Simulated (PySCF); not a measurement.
## Spin–spin coupling constants

Bonds: B1-O2, B1-C5, B1-C9, B1-C13. O2 carries H3, H4; C5 carries H6, H7, H8; C9 carries H10, H11, H12; C13 carries H14, H15, H16.

Couplings: B3LYP/pcJ-1 (spin–dipole term only in couplings to heteroatoms) in PySCF 2.14, geometry PBE0-D3(BJ)/def2-SVP; gas phase, one conformer, non-relativistic. Couplings are averaged over pairs made equivalent by symmetry, fast rotation or ring inversion, so a value needn't be that of the named pair in this geometry, while other rotamers aren't included; one pair stands for each set, and the list holds those of at least 1.5 Hz over up to four bonds, among pairs with at least one B or H or C atom (others weren't computed).

Isotopes: ¹³C, ¹H, ¹⁷O, ¹¹B. Couplings to quadrupolar nuclei such as 17O and 33S are rarely resolved in practice.

| pair | bonds | J (Hz) |
| --- | --- | --- |
| B1, O2 | 1 | 8.3 |
| B1, C5 | 1 | ? |
| O2, H3 | 1 | -79.1 |
| C5, H6 | 1 | ? |
| B1, H6 | 2 | -4.4 |
| O2, C5 | 2 | ? |
| H3, H4 | 2 | -9.7 |
| C5, C9 | 2 | 4.7 |
| H6, H7 | 2 | -14.6 |
| O2, H6 | 3 | -4.2 |
| C5, H10 | 3 | 3.6 |

**Question.** Estimate the withheld couplings, with signs.

**Answer.** 
- ¹J(B1,C5) = 54.6 Hz (mean over equivalent pairs that range from 52.6 to 55.6 Hz in this conformer)
- ¹J(C5,H6) = 120.7 Hz (mean over equivalent pairs that range from 118.9 to 125.3 Hz in this conformer)
- ²J(O2,C5) = -4.3 Hz (mean over equivalent pairs that range from -6.6 to 0.1 Hz in this conformer)

The B3LYP/pcJ-1 indirect spin-spin coupling run behind this (16 atoms in its input) took 34 s on one thread of Arm Neoverse V1, with a peak memory of 0.96 GiB. The host was shared with other jobs.
